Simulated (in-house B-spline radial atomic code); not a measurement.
## Binding energies in neutral francium

NIST's tabulated ground configuration is [Rn] 7s1; each binding energy is the energy of the ion with one electron taken from that subshell, relaxed, less that of the parent. All numbers are computed (Dirac-Hartree-Fock, average of configuration; Fermi nucleus of rms radius 5.6951 fm) with a B-spline radial code for spherical atoms, not measured. Energies include first-order Breit, QED and recoil terms.

```tsv
subshell	X-ray name	binding energy (eV)	-ε (eV)	relaxation (eV)
2p1/2	L2	17907.1	18053.5	66.0
2p3/2	L3	15031.8	15140.5	60.9
3p1/2	M2	4328.8	4380.6	35.8
3p3/2	M3	3670.1	3712.0	33.0
3d3/2	M4	3138.4	3181.0	36.4
3d5/2	M5	3003.2	3042.8	35.5
4p1/2	N2	1015.8	1035.1	15.8
4p3/2	N3	847.8	863.8	14.2
4d3/2	N4	609.8	625.0	14.4
4d5/2	N5	578.6	592.8	13.9
4f5/2	N6	265.2	279.2	14.4
4f7/2	N7	257.8	271.4	14.1
5p1/2	O2	187.3	193.7	5.8
5p3/2	O3	151.7	157.0	5.1
5d3/2	O4	67.72	72.12	4.43
5d5/2	O5	62.72	66.86	4.24
6p1/2	P2	19.24	20.68	1.39
6p3/2	P3	14.32	15.42	1.10
7s	-	3.58	3.61	0.02
```

Relaxation = -ε minus the binding energy without Breit, QED and recoil terms.

Emission lines follow as differences of binding energies, with λ = 12398.42 eV·Å / E:

| line | holes | energy (eV) | wavelength (Å) |
| --- | --- | --- | --- |
| L3-M5 | 2p3/2 → 3d5/2 | 12028.6 | 1.0307 |
| L2-M4 | 2p1/2 → 3d3/2 | 14768.7 | 0.83951 |
| L2-N4 | 2p1/2 → 4d3/2 | 17297.3 | 0.71678 |
| M5-N7 | 3d5/2 → 4f7/2 | 2745.4 | 4.5161 |
| M4-N6 | 3d3/2 → 4f5/2 | 2873.2 | 4.3152 |

(1) What does it cost to remove both a 3p3/2 and a 4p1/2 electron?

(2) What does it cost to remove two 6p3/2 electrons?

(3) What does it cost to remove both a 3p1/2 and a 5d5/2 electron?

## Answers

(1) 4730.7 eV, which is 44.74 eV more than the two single binding energies together.

(2) 37.258 eV, which is 8.611 eV more than the two single binding energies together.

(3) 4409.9 eV, which is 18.45 eV more than the two single binding energies together.

Time and hardware: 38 timed runs behind this needed 1.9 to 3.7 s of wall time each (median 2.8 s), on one thread (processor not recorded).
